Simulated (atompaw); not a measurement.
# What one change does to a pseudopotential (francium (Fr), PAW (atompaw))

```
Element                 : Fr (Z = 87)
Generator               : atompaw 4.2.0.5
Type                    : PAW
Functional              : PBE
Relativity              : scalar-relativistic
Frozen core             : [Xe] 4f14 5d10
Valence charge          : 9
Reference configuration : 6s2 6p6 6d0 7s0 7p0 (charge +1)
Partial waves           : 6s (bound): rc 2.95 bohr; 7s (bound, empty): rc 2.85 bohr; 6p (bound): rc 3.00 bohr; 7p (bound, empty): rc 3.00 bohr; 6d (bound, empty): rc 3.00 bohr; 6d channel at 1.15 Ry: rc 3.00 bohr
Local potential         : troulliermartins scheme with l = 3 at 0 Ry, radius 2.55 bohr
Core correction         : smooth core density matched at 2.55 bohr
Augmentation charge     : gaussian compensation charge, radius 2.15 bohr; PAW radius 3.00 bohr; waves and projectors: custom polynom2 7 10 vanderbiltortho
```

Change: augmentation gaussian compensation charge, radius 2.15 bohr; PAW radius 3.00 bohr; waves and projectors: custom rrkj gramschmidtortho.

Cutoffs: the cutoffs (Ry, on a coarse ladder) from which the occupation-weighted sum of valence levels, in a spherical-Bessel basis at the reference potential, stays within 10 and 1 mRy of its value at 400 Ry; they do not see the model core or the augmentation charge, which bear on the density cutoff.

Task: What does the change do?

Result: The potential gets softer (18 Ry and 40 Ry → 8 Ry and 10 Ry); both files keep a bound ghost (s).

| quantity | base | changed |
| --- | --- | --- |
| cutoff, loose | 18 Ry | 8 Ry |
| cutoff, tight | 40 Ry | 10 Ry |
| loose cutoff by channel (10 mRy a level) | s 8 Ry, p 10 Ry | s 6 Ry, p 6 Ry |
| bound ghosts | s | s |
| s: phases at 3.00 bohr within 0.05 rad from the reference energy up to (Ry; the scan ends near 5) | 4.7 | to the end of the scan |
| p: phases at 3.00 bohr within 0.05 rad from the reference energy up to (Ry; the scan ends near 5) | n/a | 0.4 |
| d: phases at 3.00 bohr within 0.05 rad from the reference energy up to (Ry; the scan ends near 5) | 2.8 | 3.1 |
| lowest overlap eigenvalue by channel | s 0.77, p 0.84, d 0.91 | s 0.07, p 0.06, d 0.57 |

 A true bound ghost makes a file unfit for plane-wave use even where its test errors are small: the radial tests pick states by their node count and pass the ghost by. The cutoffs see the waves, projectors and local potential, not the compensation charge or the core.

Of two timed runs behind this, the shorter took 26 s of wall time and the longer 28 s, on one thread (processor not recorded).
